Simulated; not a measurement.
Task: Spin polarisation of the 4p1 shell in Ge+. Start: [Ar] 3d10 4s2 4p(up 0.5, down 0.5); electrons of 4p are moved from spin down to spin up, other shells keep equal spins. Calculated with a radial shooting solver on a logarithmic mesh with Libxc functionals: scalar-relativistic Kohn-Sham, PBE, spin-polarised, spherical densities, finite nucleus; Fermi nuclear charge, rms radius of each element as measured or else 0.836 A^(1/3) + 0.57 fm. Estimate the energy gained and the exchange splitting at a moment of 1 Bohr magnetons.

Result: At moment 1 the spin-polarisation energy is -0.247 eV and the 4p exchange splitting 0.997 eV, that is 0.997 eV per Bohr magneton; E = -I m^2/4 would give I = 0.990 eV.

Two timed runs behind this took 0.14 s of wall time each, on one thread (processor not recorded).
